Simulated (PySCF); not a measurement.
A computed series [M(mal)]2+

Computed with PySCF 2.14.0, PBE0, def2-SVP on the ligands, density fitting, scalar-relativistic core potentials, no spin-orbit coupling, vacuum. Each member is relaxed from one template within its symmetry. Distances are means of the shortest metal–ligand contacts, charges and spins Mulliken's; removal energies are rigid, with the ligand's formal charge and no counterpoise, so too large; for an anion taken off a cation in vacuum most of it is the attraction of opposite charges, and multiply charged cations can part far more cheaply with an electron moved from ligand to metal. lcecp potentials hold a fixed number of 4f electrons in the core, out of states, spins and gaps. Ligands: mal malondialdehyde enolate.

```tsv
metal	basis on the metal	point group	M–mal (Å)	charge on M (e)	removal of one mal (eV)	strongest infrared band, degenerate modes summed (cm⁻¹)	unstable modes (below −25 cm⁻¹)
Nd	lcecp-1-SVP with ECP49	C2v	2.105	1.84	25.75	1575	0
Gd	lcecp-1-SVP with ECP53	C2v	2.067	1.85	26.25	1574	0
```

Question: Order these by the M–mal distance, lowest first.
A. Ce, lcecp-1-SVP with ECP47
B. La, lcecp-1-SVP with ECP46
C. Lu, lcecp-1-SVP with ECP60
D. Dy, lcecp-1-SVP with ECP55
E. Sm, lcecp-1-SVP with ECP51

Answer: C (1.992), D (2.041), E (2.092), A (2.155), B (2.173).

Question: What else do they give?

Answer: 
| metal | basis on the metal | point group | M–mal (Å) | charge on M (e) | removal of one mal (eV) | strongest infrared band, degenerate modes summed (cm⁻¹) | unstable modes (below −25 cm⁻¹) |
| --- | --- | --- | --- | --- | --- | --- | --- |
| La | lcecp-1-SVP with ECP46 | C2v | 2.173 | 1.94 | 24.60 | 1576 | 0 |
| Ce | lcecp-1-SVP with ECP47 | C2v | 2.155 | 1.92 | 24.88 | 1575 | 0 |
| Sm | lcecp-1-SVP with ECP51 | C2v | 2.092 | 1.86 | 25.86 | 1574 | 0 |
| Dy | lcecp-1-SVP with ECP55 | C2v | 2.041 | 1.83 | 26.65 | 1574 | 0 |
| Lu | lcecp-1-SVP with ECP60 | C2v | 1.992 | 1.78 | 27.46 | 1574 | 0 |

From La to Lu the M–mal distance shrinks by 0.18 Å, the lanthanide contraction, and the energy to remove one mal rises by 2.86 eV.

One start shape was tried for each, so a minimum needn't be the lowest isomer.

Run times: 28 timed runs behind this (inputs of 9 atoms) needed 0.1 s to 2.6 min of wall time each (median 29 s), on 2 threads of various Arm Neoverse and Intel Xeon processors. The hosts were shared, so the times are rough.
